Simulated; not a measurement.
Program: an electronic-structure code.

Input:

```yaml
crystal:
  periodic: [false, false, false]
  atoms:
    - { symbol: H, position_ang: [-1.07, -1.1854, -0.2353] }
    - { symbol: Sn, position_ang: [0.7764, 0.0723, -0.0024] }
    - { symbol: H, position_ang: [-1.9724, -1.5003, -0.3828] }
    - { symbol: H, position_ang: [0.0105, 0.478, 1.6294] }
    - { symbol: H, position_ang: [-0.1587, 1.1834, -1.1411] }
    - { symbol: H, position_ang: [2.4142, 0.9519, 0.1323] }
magnetization:
  spin_polarized: true
  initial_magnetization: 1
basis:
  gaussian: { orbitals: def2-SVP }
hamiltonian:
  xc: pbe
  dispersion: d4
md:
  timestep: 0.5
  n_steps: 25
  ensemble: nve
  temperature: 30000.0
  initial_velocities: maxwell_boltzmann
  seed: 901545
```

Command:

```bash
$ dft run input.yaml --threads 1 --pin off --max-ram 2048MiB --backend cpu --events-out ev --progress --plain --runs-dir out
```

**Question.** What happens when this is run, and what is wrong with the input?

**Answer.** The starting temperature is far beyond what bonds survive. The program accepted the input, but its numbers aren't properties of this system. The run was cut off at its time limit.

```
md step     0: t =     0.00 fs  T = 30000.0 K  F+E_penalty+E_count = -5909.00589037 eV  E_kin = 15.511200 eV  conserved = -5893.49469049 eV  (26 SCF iters)
[... lines left out ...]
Error: SIGTERM received: run cancelled behind 386 evaluations of the mean field
```

The PBE-D4/def2-SVP dynamics run behind this (6 atoms in its input) was stopped at its time limit after 90 s of wall time on one thread of Intel Xeon at 2.5 GHz (Skylake/Cascade Lake), with a peak memory of 0.12 GiB. The host was shared with other jobs. The program was a development build.
